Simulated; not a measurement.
Input (CCSD(T)/cc-pwCVTZ):
A basis named .json is the Basis Set Exchange file of that set.

Input:
```yaml
crystal:
  periodic: [false, false, false]
  atoms:
    - {symbol: C, position_ang: [-0.44991161, 1.39431448, -0.49332290]}
    - {symbol: C, position_ang: [-0.38828975, -0.12300563, -0.34327953]}
    - {symbol: C, position_ang: [-1.71428859, -0.69467731, 0.15517120]}
    - {symbol: C, position_ang: [0.80659337, -0.52212586, 0.55240168]}
    - {symbol: N, position_ang: [2.02396280, -0.08490740, -0.02513007]}
    - {symbol: H, position_ang: [0.56003119, 1.73831203, -0.72661989]}
    - {symbol: H, position_ang: [-0.75924994, 1.85712399, 0.45285797]}
    - {symbol: H, position_ang: [-1.15654925, 1.71191139, -1.27042991]}
    - {symbol: H, position_ang: [-0.16869345, -0.54935201, -1.33076166]}
    - {symbol: H, position_ang: [-1.65690951, -1.78341046, 0.25393514]}
    - {symbol: H, position_ang: [-2.54474858, -0.45703698, -0.52013322]}
    - {symbol: H, position_ang: [-1.96368111, -0.28621460, 1.14116079]}
    - {symbol: H, position_ang: [0.68190076, -1.64211643, 0.70608689]}
    - {symbol: H, position_ang: [0.55129070, -0.10864403, 1.57520187]}
    - {symbol: H, position_ang: [2.76424902, -0.21325514, 0.66878965]}
basis:
  gaussian:
    orbitals: cc-pwCVTZ.json
total_charge: -1
magnetization: {spin_polarized: false}
correlation: {method: ccsd_t, electrons: outside_noble_gas}
```

Output:

```
Functional definition: HF
integrals: 4.40 GiB planned
2027 factors; integrals over basis functions are off by at most 1.0e-3 eV
2.07 GiB of device memory are held for the factors and their scratch space
mean field: 2.04 GiB planned
mean field evaluation 1: about -5756.9368 eV, gradient 3.8e1 eV
mean field evaluation 2: about -5757.3163 eV, gradient 3.8e1 eV
mean field evaluation 4: about -5761.2455 eV, gradient 5.5e0 eV
mean field evaluation 8: about -5761.3384 eV, gradient 2.5e-1 eV
mean field evaluation 16: about -5761.3387 eV, gradient 2.7e-6 eV
mean field -5761.33873084 eV, -211.7252931827 hartree, gradient 2.7e-6 eV, S^2 0.000000; 0 other end points of the search recorded, 0 dependent functions left out
5 core orbitals not correlated
reference -5761.33873084 eV, -211.7252931827 hartree; 16, 16 occupied and 334, 334 virtual orbitals, 2027 factors
second order -26.07067549 eV of doubles, -0.00000000 eV of singles
coupled cluster: 27.16 GiB planned
cycle   1  -26.52667921 eV  change   -4.6e-1 eV  update   1.1e-1
cycle   2  -27.15128911 eV  change   -6.2e-1 eV  update   3.0e-2
cycle   3  -27.27971764 eV  change   -1.3e-1 eV  update   1.7e-2
cycle   4  -27.27614301 eV  change    3.6e-3 eV  update   4.4e-3
cycle   5  -27.27457875 eV  change    1.6e-3 eV  update   2.9e-3
cycle   6  -27.27531799 eV  change   -7.4e-4 eV  update   1.3e-3
cycle   7  -27.27519563 eV  change    1.2e-4 eV  update   6.1e-4
cycle   8  -27.27498729 eV  change    2.1e-4 eV  update   2.5e-4
cycle   9  -27.27499271 eV  change   -5.4e-6 eV  update   1.1e-4
cycle  10  -27.27507532 eV  change   -8.3e-5 eV  update   6.2e-5
cycle  11  -27.27500029 eV  change    7.5e-5 eV  update   3.3e-5
cycle  12  -27.27501339 eV  change   -1.3e-5 eV  update   1.7e-5
perturbative correction -1.15572496 eV, -0.0424721090 hartree
Total energy: -5789.76946920 eV, -212.7701035462 hartree
```

It need not be the lowest isomer of its formula. Whether it binds its extra electron was not tested at this geometry.
